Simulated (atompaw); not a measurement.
krypton PAW (atompaw): all-electron and pseudo phase curves

atompaw 4.2.0.5 input, output lines left out:

```
Kr 36
GGA-PBE scalarrelativistic loggrid 1500 logderivrange -21 5 261
4 4 3 0 0 0
0 0 0
c
c
v
v
c
v
v
v
2
1.10 0.90 1.10 0.75
n
n
y
-4.75
n
custom rrkj gramschmidtortho sinc
3 0 troulliermartins
0.75
0.80
0.90
1.10
1.10
0.95
```

The phase is arctan(r·u′/u) with u = r·R(r), unwrapped; energies in Ry, scanned from -21 to 5 Ry. A pole is an energy at which the radial function vanishes at the test radius. The pseudo phase is shifted by a multiple of π to meet the all-electron one at the reference energy, and phase errors are pseudo minus all-electron; the curves can meet again beyond the range given. Levels narrower than the energy grid can be missing from the lists of poles.

```tsv
channel	radius (bohr)	reference energy (Ry)	poles, all-electron	poles, pseudo	unbroken range about the reference energy with phases within 0.05 rad	phase error 1 Ry above the reference energy (rad)
s	1.11	-1.69	-18.82	-18.82	the whole range	-0.000
p	1.11	-0.68	-13.60	-13.59	the whole range	+0.000
d	1.11	-5.98	-4.97	-4.97	the whole range	-0.000
```

Phases in the s channel:

```tsv
E (Ry)	all-electron	pseudo
-21.00	1.137	1.137
-19.80	-0.616	-0.615
-18.60	-1.611	-1.611
-17.40	-1.709	-1.709
-16.20	-1.751	-1.751
-15.00	-1.779	-1.779
-13.80	-1.802	-1.802
-12.60	-1.824	-1.824
-11.40	-1.847	-1.847
-10.20	-1.871	-1.872
-9.00	-1.900	-1.900
-7.80	-1.934	-1.934
-6.60	-1.975	-1.975
-5.40	-2.028	-2.029
-4.20	-2.099	-2.099
-3.00	-2.199	-2.199
-1.80	-2.345	-2.345
-0.60	-2.572	-2.572
0.60	-2.919	-2.920
1.80	-3.365	-3.368
3.00	-3.773	-3.777
4.20	-4.055	-4.060
```

Timing: the atompaw run behind this needed 4.1 s (wall time) on one thread (processor not recorded).
